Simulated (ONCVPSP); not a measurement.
Pseudopotential generation for hafnium (Hf): ONCV, PBE, scalar-relativistic.

```json
{
  "Element": "Hf",
  "Generator": "ONCVPSP 4.0.1",
  "Type": "optimised norm-conserving Vanderbilt (ONCV)",
  "Functional": "PBE",
  "Relativity": "scalar-relativistic",
  "Frozen core": "[Kr] 4d10 4f14",
  "Valence charge": "12",
  "Reference configuration": "5s2 5p6 5d2 6s2",
  "Partial waves": "5s+6s: rc 1.45 bohr, ncon 5, nbas 10, qcut 10.2 1/bohr, 2 projectors; 5p: rc 1.90 bohr, ncon 4, nbas 8, qcut 8.2 1/bohr, 1 projector; 5d: rc 2.20 bohr, ncon 3, nbas 8, qcut 4.2 1/bohr, 2 projectors, debl 0.9 Ha",
  "Local potential": "polynomial inside 1.10 bohr (lpopt 5, dvloc0 6 Ha)",
  "Core correction": "Teter function, fcfact 4.75, rcfact 1.8"
}
```

All-electron outer shells of the reference configuration (PBE, scalar-relativistic, ld1.x):

| shell | level (eV) | outermost node (bohr) | outermost maximum (bohr) |
| --- | --- | --- | --- |
| 5s | -67.02 | 0.55 | 1.01 |
| 5p | -35.57 | 0.60 | 1.16 |
| 4f | -16.83 | – | 0.45 |
| 6s | -5.11 | 1.37 | 2.89 |
| 5d | -2.69 | 0.67 | 1.69 |

Does the generator finish with these settings?

No. ONCVPSP 4.0.1 stopped with "ERROR pspot: first pseudo wave function has node, program will stop": the optimised pseudo-wave of the first projector has a node, so the radial equation cannot be inverted for a potential. It happened in the s channel.

Timing: the ONCVPSP run behind this lasted 0.29 s of wall time on one thread (processor not recorded).
